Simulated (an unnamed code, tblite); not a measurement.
Forces on Ti(C5H4Cl)Cl3 (C₅H₄Cl₄Ti) at its r2SCAN-D4/def2-SVP geometry. Total charge 0; singlet.

The xTB rows come from tblite.

GFN1-xTB (tblite), largest force 0.62 eV/Å:

```xyz
14
positions Å, forces eV/Å
Ti   -0.462   -1.048    0.489    0.083    0.259   -0.162
C    -0.444    0.676   -1.151   -0.069   -0.266    0.189
Cl   -1.600    0.641   -2.417    0.127    0.103    0.041
C     0.829    0.046   -1.181   -0.301   -0.131    0.303
C     1.436    0.274    0.079   -0.273   -0.363    0.166
C     0.541    1.043    0.875   -0.185   -0.437    0.080
C    -0.628    1.295    0.116    0.056   -0.445   -0.025
H     1.227   -0.536   -2.010    0.069    0.324    0.071
H     2.400   -0.119    0.402   -0.054    0.307   -0.153
H     0.703    1.339    1.911    0.089    0.185   -0.279
H    -1.525    1.821    0.439    0.285    0.138   -0.122
Cl   -2.613   -0.890    0.972    0.588   -0.171   -0.094
Cl    0.472   -1.766    2.361   -0.314    0.093   -0.479
Cl   -0.335   -2.777   -0.883   -0.101    0.403    0.464
```

GFN2-xTB (tblite), largest force 0.84 eV/Å:

```
Ti -0.024 0.280 -0.301
C 0.103 -0.137 0.264
Cl 0.101 -0.042 0.153
C -0.292 -0.152 0.201
C -0.249 -0.310 0.227
C -0.100 -0.435 0.089
C -0.028 -0.385 -0.047
H 0.062 0.323 0.051
H -0.049 0.306 -0.160
H 0.085 0.193 -0.277
H 0.269 0.144 -0.133
Cl 0.779 -0.308 -0.092
Cl -0.490 0.050 -0.648
Cl -0.167 0.475 0.673
```

PBE-D4/def2-TZVP (unnamed code), largest force 0.24 eV/Å:

```
Ti 0.043 0.050 0.006
C -0.039 0.063 -0.103
Cl 0.008 0.039 -0.033
C 0.033 -0.036 -0.067
C 0.169 0.000 0.026
C 0.053 0.094 0.129
C -0.067 0.049 0.017
H -0.043 0.074 0.105
H -0.118 0.052 -0.044
H -0.020 -0.031 -0.131
H 0.114 -0.062 -0.037
Cl -0.225 -0.001 0.073
Cl 0.080 -0.092 0.191
Cl 0.013 -0.198 -0.131
```

Wall time with 14 atoms in the input: PBE-D4/def2-TZVP single point in the unnamed code, 23 s on 4 threads, on Intel Xeon at 2.5 GHz. Time covers all that its run computed. The hosts were shared, so the times are rough. The unnamed code was a development build.
